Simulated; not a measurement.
Reaction (ligand exchange at the Si–C bond): `O[SiH2]/C=C\[SiH2]O` + `C[NH][GeH3]` → `C[N]([GeH3])[SiH2]O` + `C=C[SiH2]O`

Gas-phase electronic energies from the program, PBE0-D4/def2-TZVP geometries. CCSD(T)/CBS adds triple-zeta CCSD(T) − MP2 to the extrapolated MP2 energy (def2 sets, frozen cores). DFT in def2-TZVPP. B3LYP here is the variant with VWN-RPA as its local correlation; programs differ in this. For Ge outer-core shells are correlated without core-valence functions, which leaves a few kJ/mol of doubt a bond. Scalar relativity is left out up to krypton. One conformer a species, not always the lowest.

| level | ΔE (kcal/mol) |
| --- | --- |
| B3LYP-D4 | -15.3 |
| MP2/def2-TZVPP | -17.7 |
| MP2/def2-QZVPP | -17.8 |
| CCSD/CBS(def2) | -17.4 |

**Question.** What does CCSD(T)/CBS give? (An estimate is asked.)

**Answer.** Computed: -16.9 kcal/mol. The listed levels differ from it by 1.6, -0.8, -0.9, -0.5 kcal/mol.

Largest T1 diagnostic among the species: 0.012.

From PBE to PBE0 (25 % exact exchange), in def2-TZVPP and without D4, ΔE moves by −1.2 kcal/mol. In def2-TZVPP, CCSD(T) changes the Hartree–Fock value by +2.0 kcal/mol (the triples alone add +0.4 kcal/mol) and MP2 changes it by +1.3 kcal/mol.

CCSD(T)/CBS has its own doubt, a few kJ/mol and more with outer-core shells, so smaller differences from it don't rank the levels.

Wall-clock times of runs on species here (10 to 14 atoms): PBE0-D4/def2-TZVPP single point (4 runs), 4 to 51 s each on 2 threads, plus one NVIDIA H100 GPU for 2 of the runs; PBE0-D4/def2-TZVP vibrational analysis (2 runs), 2.8 to 4 min each on 2 threads. The processor was AMD EPYC 7R13 (where recorded). Some hosts and some GPUs were shared with other jobs. The program was a development build.
